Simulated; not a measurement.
Results of a calculation; reference values are marked as such.
Species: S4+. Configuration: [Ne] 3s2.

Code: a radial shooting solver on a logarithmic mesh with Libxc functionals. Model: scalar-relativistic Kohn-Sham, BLYP, spin-polarised, spherical densities, finite nucleus; Fermi nuclear charge, rms radius 3.2611 fm.

Energy parts (Ry):
total: -790.05016
kinetic: 793.27902
electron-nucleus: -1831.05781
Hartree: 295.96915
exchange-correlation: -48.24052

Orbitals (lengths in bohr, moments of r in powers of bohr; r(max) is where P^2 peaks; r(90%) holds 90 % of the orbital's charge):
| orbital | occ. | eigenvalue (Ry) | <r^2> | r(max) | r(90%) |
|---|---|---|---|---|---|
| 1s | 2 | -181.5065 | 0.01263 | 0.06329 | 0.173 |
| 2s | 2 | -19.91707 | 0.2710 | 0.3874 | 0.748 |
| 2p | 6 | -15.89533 | 0.2412 | 0.3242 | 0.732 |
| 3s | 2 | -4.84524 | 2.452 | 1.303 | 2.16 |

The highest occupied level is 3s at -65.923 eV. The electron density at the nucleus is 2967 e/bohr^3 (large components only). The density falls to 0.001 e/bohr^3 at r = 2.81 bohr. For comparison, the ionisation energy in NIST's Atomic Spectra Database is 72.595 eV (measured). In exact Kohn-Sham theory the highest level is minus the ionisation energy, but local and semilocal functionals leave it too shallow, through self-interaction and a potential that decays too fast; potentials with the right tail come closer. Summed over all electrons, <r^2> = 6.917 bohr^2, which gives a Langevin (diamagnetic) susceptibility term of -5.48 x 10^-6 cm^3/mol.

The calculation behind this took 0.1 s on one thread (processor not recorded).
